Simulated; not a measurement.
# Ligand exchange: SiH3(SH) + InH2(SH) → SiH2(SH)2 + InH3

Species: SiH3(SH) (sulfanylsilane), singlet; InH2(SH), singlet; SiH2(SH)2, singlet; InH3 `[InH3]`, singlet. The partners trade H for SH: Si–H and In–SH bonds give way to Si–SH and In–H.

Shapes, held fixed at every level: PBE0-D4/def2-TZVP. Flexible molecules stand in one conformer, not always the lowest. Programs: an electronic-structure code. The zero-point and thermal change to 298 K, harmonic and unscaled (PBE0-D4/def2-TZVP), is -4.5 kJ/mol.

```
                level                    kind  ΔH(298 K) (kJ/mol)  less CCSD(T)/def2-TZVPP core time (sum over the molecules)
          HF/def2-SVP            Hartree–Fock               +49.8                     +7.3                                  –
  BHLYP-D4/def2-TZVPP           global hybrid               +41.3                     -1.2                               16 s
   PBE0-D4/def2-TZVPP           global hybrid               +37.2                     -5.3                               15 s
r2SCAN0-D4/def2-TZVPP           global hybrid               +39.1                     -3.4                               24 s
   wB97M-V/def2-TZVPP  range-separated hybrid               +36.9                     -5.6                               52 s
         MP2/def2-SVP     perturbation theory               +47.3                     +4.8                                  –
     CCSD(T)/def2-SVP   coupled cluster or CI               +48.5                     +6.0                                8 s
   CCSD(T)/def2-TZVPP   coupled cluster or CI               +42.5                      0.0                            1.7 min
```

The highest level, CCSD(T)/def2-TZVPP, gives ΔH(298 K) = +42.5 kJ/mol; the levels span +36.9 to +49.8. The column of differences is taken from that level and isn't an error. No measured value is set beside it here. For atoms past krypton def2 sets carry core potentials with scalar relativity. Correlated rows may include outer-core shells of In, which these sets cover unevenly. Core time is wall time times threads, on shared x86 and Arm servers, and rough.

Wall-clock times with 4 to 7 atoms in the input: CCSD(T)/def2-SVP single point (4 runs), 0.45 to 2 s each; PBE0-D4/def2-TZVPP single point (4 runs), 1.1 to 2.8 s each; BHLYP-D4/def2-TZVPP single point (4 runs), 1.2 to 3 s each; r2SCAN0-D4/def2-TZVPP single point (4 runs), 2.3 to 4.2 s each; wB97M-V/def2-TZVPP single point (4 runs), 4.3 to 11 s each; CCSD(T)/def2-TZVPP single point (4 runs), 3.8 to 30 s each; PBE0-D4/def2-TZVP vibrational analysis (4 runs), 27 to 75 s each. They ran on 2 threads (processor not recorded). This isn't a like-for-like benchmark. The program was a development build.
